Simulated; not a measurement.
Reactions of BF₂HS, SMILES `FB(F)S`.

Computed with an electronic-structure code on PBE0-D4/def2-TZVP structures; ΔE is electronic, products minus reactants. CCSD(T)/CBS is the MP2 limit (def2-TZVPP, def2-QZVPP) plus CCSD(T) − MP2 in def2-TZVPP, frozen cores. This one scheme is used for every species. DFT in def2-TZVPP. Scalar relativity is left out up to krypton. Each species was taken in one conformer, which may not be the lowest.

```tsv
reaction	CCSD(T)/CBS(def2) (kJ/mol)
`FB(F)S` + `CC(C)(C)CO` → `OCB(F)S` + `CC(C)(C)F`	?
`FB(F)S` + `C[NH][ZnH]` → `CNB(F)S` + `[F][ZnH]`	-55
`FB(F)S` + `NC(=O)C=O` → `O=CB(F)F` + `NC(=O)S`	106
`FB(F)S` + `[NH2][Al]([Cl])[Cl]` → `NB(F)S` + `[F][Al]([Cl])[Cl]`	-50
```

Fill in the missing values. (Estimate.)

Computed: `FB(F)S` + `CC(C)(C)CO` → `OCB(F)S` + `CC(C)(C)F`: +169.7 kJ/mol.

Largest T1 diagnostic: 0.018, for `[F][ZnH]`.

Wall times of runs on species here: PBE0-D4/def2-TZVP vibrational analysis (10 runs), 8 s to 3.1 min each. They ran on 2 to 4 threads of various AMD EPYC, Arm Neoverse and Intel Xeon processors (where recorded). Some shared hosts; development build.
